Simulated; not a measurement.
Calculated with an electronic-structure code (gas phase, PBE0-D4/def2-TZVP geometries, no zero-point term in ΔE). CCSD(T)/CBS is the MP2 limit (def2-TZVPP, def2-QZVPP) plus CCSD(T) − MP2 in def2-TZVPP, frozen cores. DFT in def2-TZVPP. B3LYP here is the variant with VWN-RPA as its local correlation; programs differ in this. One conformer a species, not always the lowest.

Reaction (formal exchange of groups at a B–O bond): `COB(N)O[SiH3]` + `C=C(Cl)O[SiH3]` → `NB(O[SiH3])O[SiH3]` + `C=C(Cl)OC`

Problem. Is it downhill or uphill in electronic energy at CCSD(T)/CBS, and by how much? (Best estimate.)

Solution. The calculation gave: Downhill: ΔE = -12.0 kJ/mol.

Problem. What do these levels give: PBE-D4, r2SCAN-D4, ωB97X-V, ωB97M-V, B2PLYP, PBE0, B3LYP, MP2/def2-TZVPP, SCS-MP2/def2-TZVPP, CCSD(T)/def2-TZVPP, MP2/def2-QZVPP, MP2/CBS(def2)? (An estimate is asked.)

Solution. The calculation gave: PBE-D4 -10.6, r2SCAN-D4 -12.0, ωB97X-V -11.2, ωB97M-V -11.2, B2PLYP -10.8, PBE0 -10.0, B3LYP -10.1, MP2/def2-TZVPP -11.3, SCS-MP2/def2-TZVPP -11.1, CCSD(T)/def2-TZVPP -11.5, MP2/def2-QZVPP -11.6, MP2/CBS(def2) -11.9 kJ/mol.

Largest T1 diagnostic among the species: 0.012.

Wall-clock times of runs on species here: CCSD(T)/def2-TZVPP single point (4 runs), 6.5 s to 1.9 min each. They ran on 2 to 4 threads of AMD EPYC 7R13 or Arm Neoverse V2, plus one NVIDIA H100 GPU for 2 of the runs. Shared hosts and GPUs; development build.
